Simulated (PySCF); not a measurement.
# Magnetic susceptibility: `C[CH2][Co](<-[C-]#[O+])(<-[C-]#[O+])(<-[C-]#[O+])<-[C-]#[O+]`, C6H5CoO4

Geometry (Å), atoms numbered from 1 in this order:
```xyz
16

Co   -0.1843   -0.2748   -1.0167
C    -0.1380   -0.2618    1.0760
C     0.5745    0.8993    1.7658
H     0.3331   -1.1896    1.4170
H    -1.1686   -0.2854    1.4453
H     0.5016    0.7582    2.8466
H     1.6306    0.9460    1.5106
H     0.1244    1.8605    1.5285
C    -0.1919   -0.2381   -2.7897
O    -0.1939   -0.2050   -3.9293
C     1.5978   -0.3656   -0.8134
O     2.7103   -0.4527   -0.5778
C    -1.1214    1.2356   -0.7534
O    -1.7277    2.1585   -0.4680
C    -1.0941   -1.8186   -0.7699
O    -1.6523   -2.7665   -0.4717
```

The calculation used GIAO mPW1PW91/def2-SVP (def2-TZVP on Co) magnetisability, rotational g tensor and spin-rotation constants, non-relativistic, gas phase (PySCF 2.14.0). Geometry: GFN2-xTB.

Task: How diamagnetic is it, and how anisotropic?

Result: Isotropic -1449 × 10⁻³⁰ J/T², or -87.3 × 10⁻⁶ cm³/mol; principal values -1487, -1441, -1419 × 10⁻³⁰ J/T², anisotropy 60 × 10⁻³⁰ J/T² (root of half the summed squared differences of the principal values). The susceptibility is in cgs units.

Task: Split it along the inertial axes a, b, c into diamagnetic and paramagnetic parts about the centre of mass, with the quadrupole moment.

Result: 
| axis | χ (10⁻⁶ cm³/mol) | diamagnetic (10⁻⁶ cm³/mol) | paramagnetic (10⁻⁶ cm³/mol) | summed x² of all electrons (Å²) | quadrupole Θ (D Å) |
| --- | --- | --- | --- | --- | --- |
| a | -88.9 | -1271.8 | 1183.0 | 227.4 | +2.83 |
| b | -85.5 | -1581.5 | 1496.0 | 154.4 | -1.96 |
| c | -87.4 | -1619.6 | 1532.1 | 145.4 | -0.86 |

Anisotropies 2χaa − χbb − χcc = -4.8 and 2χbb − χaa − χcc = +5.3 × 10⁻⁶ cm³/mol. Θ is traceless in Buckingham's convention.

Task: And the rotational g tensor?

Result: 
```csv
axis,rotational constant (GHz),g,nuclear part,electronic part
a,0.9535,-0.0179,0.5120,-0.5299
b,0.7865,-0.0150,0.5378,-0.5528
c,0.7625,-0.0140,0.5348,-0.5489
```
Asymmetric top; isotopes 12C, 59Co, 1H, 16O; no vibrational averaging.

Timing: the PySCF run behind this (16 atoms in its input) took 48 s of wall time on one thread of Intel Xeon 6975P-C, with a peak memory of 1.4 GiB. The host was shared with other jobs.
